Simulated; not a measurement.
# Redistribution: SiH(CH3)(NH2)2 + SiH(SiH3)2F → Si(CH3)(NH2)2(SiH3) + SiH2(SiH3)F

Species: SiH(CH3)(NH2)2, singlet; SiH(SiH3)2F, singlet; Si(CH3)(NH2)2(SiH3), singlet; SiH2(SiH3)F, singlet. The partners trade H for SiH3; both sit on Si, so the bond types are kept.

Shapes, held fixed at every level: PBE0-D4/def2-TZVP. Flexible molecules stand in one conformer, not always the lowest. Programs: an electronic-structure code. Electronic energies: no zero-point or thermal term.

```tsv
level	kind	ΔE (kJ/mol)	less CCSD(T)/CBS estimate
PBE-D4/def2-TZVPP	GGA	+5.8	-0.6
B3LYP-D4/def2-TZVPP	global hybrid	+5.9	-0.5
PBE0-D4/def2-TZVPP	global hybrid	+6.4	0.0
wB97M-V/def2-TZVPP	range-separated hybrid	+6.9	+0.5
wB97X-V/def2-TZVPP	range-separated hybrid	+6.6	+0.2
B2PLYP/def2-TZVPP	double hybrid	+7.4	+1.0
CCSD/def2-TZVPP	coupled cluster or CI	+6.2	-0.2
CCSD(T)/CBS estimate	coupled cluster or CI	+6.4	0.0
```

The highest level, CCSD(T)/CBS estimate, gives ΔE = +6.4 kJ/mol; the levels span +5.8 to +7.4. The column of differences is taken from that level and isn't an error. No measured value is set beside it here. The CBS estimate extrapolates MP2 from def2-TZVPP and def2-QZVPP and adds CCSD(T) − MP2 in the triple-zeta set, cores frozen.

Timing: 24 of the runs behind this (inputs of 8 to 15 atoms) took 1.4 s to 1.8 min of wall time each (median 3.7 s), on 2 to 4 threads of AMD EPYC 7R13 or Arm Neoverse V2 (where recorded), plus one NVIDIA H100 GPU for 7 of the runs. Some hosts and some GPUs were shared with other jobs. The program was a development build.
